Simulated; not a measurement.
Reactions of CH7BO2Si (`CO[SiH2]BO`).

Gas-phase electronic energies from the program, PBE0-D4/def2-TZVP geometries. CCSD(T)/CBS adds triple-zeta CCSD(T) − MP2 to the extrapolated MP2 energy (def2 sets, frozen cores). This one scheme is used for every species. No spin–orbit coupling; open shells (•) take unrestricted orbitals. For Ge outer-core shells are correlated without core-valence functions, which leaves a few kJ/mol of doubt a bond. Scalar relativity is left out up to krypton. One conformer a species, not always the lowest.

```tsv
reaction	MP2/CBS(def2) (eV)	CCSD(T)/CBS(def2) (eV)
`CO[SiH2]BO` + `CC=N` → `CC(=N)BO` + `CO[SiH3]`	-0.30	-0.25
`CO[SiH2]BO` + `OCS` → `OBCO` + `CO[SiH2]S`	-1.48	-1.41
`CO[SiH2]BO` + `[SiH3]CBS` → `CO[SiH2]C[SiH3]` + `OBBS`	0.09	0.09
`CO[SiH2]BO` + `O[SiH](F)[S][GeH3]` → `CO[SiH2][S][GeH3]` + `OB[SiH](O)F`	0.13	0.13
`CO[SiH2]BO` + `[AlH3]` → `CO[SiH2][BH][AlH2]` + H₂O	1.71	1.64
`CO[SiH2]BO` → `[BH]O`• + `CO[SiH2]`•	3.90	3.90
`CO[SiH2]BO` → `OCOB[SiH3]`	1.55	1.46
`CO[SiH2]BO` + `BC[SiH](O)F` → `BC[SiH2]BO` + `CO[SiH](O)F`	-0.21	-0.21
`CO[SiH2]BO` + `[NH2][GeH3]` → `CO[SiH2][NH][GeH3]` + `BO`	-1.08	-1.00
`CO[SiH2]BO` + `FCC[SiH3]` → `CO[SiH2]B(O)F` + `CC[SiH3]`	-2.45	-2.37
```

Largest T1 diagnostic: 0.016, for `[BH]O`•.

Wall-clock times of runs on species here: PBE0-D4/def2-TZVP vibrational analysis (20 runs), 0.8 s to 3.5 min each. They ran on 2 to 4 threads of various AMD EPYC, Arm Neoverse and Intel Xeon processors (where recorded), plus one NVIDIA H100 GPU for one of the runs. Some shared hosts and GPUs; development build.
